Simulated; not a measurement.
**Ligand exchange: B(CH3)2Cl + SiH2(NH2)(SiH3) → B(CH3)2(NH2) + SiH2(SiH3)Cl**

Species: B(CH3)2Cl, singlet; SiH2(NH2)(SiH3), singlet; B(CH3)2(NH2), singlet; SiH2(SiH3)Cl, singlet. The partners trade Cl for NH2: B–Cl and Si–NH2 bonds give way to B–NH2 and Si–Cl.

Shapes, held fixed at every level: PBE0-D4/def2-TZVP. Flexible molecules stand in one conformer, not always the lowest. Programs: an electronic-structure code. Electronic energies: no zero-point or thermal term.

```json
{"level": "SPW92/def2-TZVPP", "kind": "LDA", "ΔE (kJ/mol)": "-84.5", "less CCSD(T)/CBS estimate": "-2.4", "core time (sum over the molecules)": "16 s"}
{"level": "B3LYP-D4/def2-TZVPP", "kind": "global hybrid", "ΔE (kJ/mol)": "-83.2", "less CCSD(T)/CBS estimate": "-1.1", "core time (sum over the molecules)": "56 s"}
{"level": "r2SCAN0-D4/def2-TZVPP", "kind": "global hybrid", "ΔE (kJ/mol)": "-81.8", "less CCSD(T)/CBS estimate": "+0.3", "core time (sum over the molecules)": "50 s"}
{"level": "B2PLYP/def2-TZVPP", "kind": "double hybrid", "ΔE (kJ/mol)": "-82.4", "less CCSD(T)/CBS estimate": "-0.3", "core time (sum over the molecules)": "58 s"}
{"level": "MP2/def2-SVP", "kind": "perturbation theory", "ΔE (kJ/mol)": "-83.9", "less CCSD(T)/CBS estimate": "-1.8", "core time (sum over the molecules)": "–"}
{"level": "MP2/def2-TZVPP", "kind": "perturbation theory", "ΔE (kJ/mol)": "-80.0", "less CCSD(T)/CBS estimate": "+2.1", "core time (sum over the molecules)": "–"}
{"level": "CCSD(T)/def2-TZVPP", "kind": "coupled cluster or CI", "ΔE (kJ/mol)": "-80.6", "less CCSD(T)/CBS estimate": "+1.5", "core time (sum over the molecules)": "7.6 min"}
{"level": "CCSD(T)/CBS estimate", "kind": "coupled cluster or CI", "ΔE (kJ/mol)": "-82.1", "less CCSD(T)/CBS estimate": "0.0", "core time (sum over the molecules)": "10 min"}
```

The highest level, CCSD(T)/CBS estimate, gives ΔE = -82.1 kJ/mol; the levels span -84.5 to -80.0. The column of differences is taken from that level and isn't an error. No measured value is set beside it here. The CBS estimate extrapolates MP2 from def2-TZVPP and def2-QZVPP and adds CCSD(T) − MP2 in the triple-zeta set, cores frozen. Core time is wall time times threads, on shared x86 and Arm servers, and rough.

Cost: 27 of the runs behind this (inputs of 8 to 12 atoms) took 0.95 s to 3.2 min of wall time each (median 5 s), on 2 to 4 threads of Arm Neoverse V1 (where recorded), plus one NVIDIA H100 GPU for one of the runs. For example: CCSD(T)/def2-SVP single point (4 runs), 1.2 to 5 s each on 2 to 4 threads; r2SCAN0-D4/def2-TZVPP single point (4 runs), 3.5 to 8 s each on 2 to 4 threads; CCSD(T)/def2-TZVPP single point (4 runs), 6.5 to 93 s each on 2 to 4 threads, plus one NVIDIA H100 GPU for one of the runs; PBE0-D4/def2-TZVP vibrational analysis (3 runs), 69 s to 3.2 min each on 2 to 4 threads. This isn't a like-for-like benchmark. Some hosts and some GPUs were shared with other jobs. The program was a development build.
